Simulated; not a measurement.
Isolated molecules relaxed with PBE0-D4/def2-TZVP; ΔE leaves out vibrations. CCSD(T)/CBS is the MP2 limit (def2-TZVPP, def2-QZVPP) plus CCSD(T) − MP2 in def2-TZVPP, frozen cores. This one scheme is used for every species. DFT in def2-TZVPP. One conformer a species, not always the lowest.

Consider the ligand exchange at the Si–N bond: `F/C=N/[SiH2]F` + `O=CO` → `O=CO[SiH2]F` + `N=CF`.

CCSD(T)/CBS gives -0.30 eV.

Problem. Another level gave -0.28 eV. Which?
A. BHLYP-D4/def2-TZVPP
B. RPA@PBE/def2-TZVPP
C. revPBE-D4/def2-TZVPP
D. r2SCAN-D4/def2-TZVPP

Solution. A. BHLYP-D4 -0.28, r2SCAN-D4 -0.23, RPA@PBE/def2-TZVPP -0.33, revPBE-D4 -0.18 eV.

Largest T1 diagnostic among the species: 0.016.

From PBE to PBE0 (25 % exact exchange), in def2-TZVPP and without D4, ΔE moves by −0.03 eV. Leaving LDA and LC-ωPBE aside and taking each functional with its dispersion term where it has one, the values, not all of them listed here, spread over 0.11 eV, from BHLYP-D4 to PBE-D4.

CCSD(T)/CBS has its own doubt, a few kJ/mol and more with outer-core shells, so smaller differences from it don't rank the levels.

Wall-clock times of runs on species here (5 to 8 atoms): revPBE-D4/def2-TZVPP single point (4 runs), 0.65 to 2.4 s each; CCSD(T)/def2-QZVPP single point (2 runs), 5.7 to 8 min each. They ran on 2 threads of various AMD EPYC and Arm Neoverse processors. The hosts were shared, and the program was a development build.
